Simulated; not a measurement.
Values are calculated unless marked as measured or tabulated.
All-electron atom: Yb2+ in [Kr] 4d10 4f14 5s1 5p6 5f1 (not the ground configuration).

Code: a radial shooting solver on a logarithmic mesh with Libxc functionals. Model: Dirac Kohn-Sham, PBE, spin-unpolarised, spherical densities, point nucleus; open shells are shared between the two j in proportion to 2j + 1.

Energy parts (eV):
part                      energy
total                 -382938.27
kinetic                425501.99
electron-nucleus      -949393.04
Hartree                148949.51
exchange-correlation    -7996.72

Orbitals (lengths in bohr, moments of r in powers of bohr; <r^-3> diverges for s and p1/2; r(max) is where P^2 peaks):
\begin{tabular}{lrrrrr}
orbital & occ. & eigenvalue (eV) & <r^-3> & r(max) & small-component weight \\ \hline
1s1/2 & 2 & -61194.86 & - & 0.01236 & 6.90e-02 \\
2s1/2 & 2 & -10382.47 & - & 0.07075 & 1.55e-02 \\
2p1/2 & 2 & -9903.117 & - & 0.05296 & 1.55e-02 \\
2p3/2 & 4 & -8855.928 & 13470 & 0.05938 & 1.42e-02 \\
3s1/2 & 2 & -2359.100 & - & 0.1996 & 5.03e-03 \\
3p1/2 & 2 & -2147.828 & - & 0.1874 & 4.97e-03 \\
3p3/2 & 4 & -1925.533 & 2976 & 0.2007 & 4.59e-03 \\
3d3/2 & 4 & -1566.503 & 509.5 & 0.1581 & 4.47e-03 \\
3d5/2 & 6 & -1517.935 & 441.5 & 0.1618 & 4.36e-03 \\
4s1/2 & 2 & -484.2539 & - & 0.4556 & 1.62e-03 \\
4p1/2 & 2 & -398.8171 & - & 0.4570 & 1.54e-03 \\
4p3/2 & 4 & -348.5999 & 672.1 & 0.4855 & 1.39e-03 \\
4d3/2 & 4 & -208.2412 & 98.90 & 0.4863 & 1.20e-03 \\
4d5/2 & 6 & -199.1093 & 84.02 & 0.4955 & 1.16e-03 \\
5s1/2 & 1 & -79.6843 & - & 1.068 & 3.32e-04 \\
5p1/2 & 2 & -56.1019 & - & 1.160 & 2.65e-04 \\
5p3/2 & 4 & -49.5746 & 85.98 & 1.246 & 2.30e-04 \\
4f5/2 & 6 & -28.7683 & 12.89 & 0.4813 & 7.20e-04 \\
4f7/2 & 8 & -27.4266 & 12.26 & 0.4868 & 7.01e-04 \\
5f5/2 & 0.428571 & -6.2555 & 0.1056 & 5.218 & 1.33e-05 \\
5f7/2 & 0.571429 & -6.2448 & 0.1099 & 5.232 & 1.36e-05 \\
\end{tabular}

The highest occupied level is 5f7/2 at -6.245 eV. Summed over all electrons, <r^2> = 69.30 bohr^2, which gives a Langevin (diamagnetic) susceptibility term of -54.9 x 10^-6 cm^3/mol.

Run on one thread of a shared host, so times are rough (Arm Neoverse V2): 0.2 s of CPU time, 0.2 s wall, 18 iterations on 2541 mesh points.
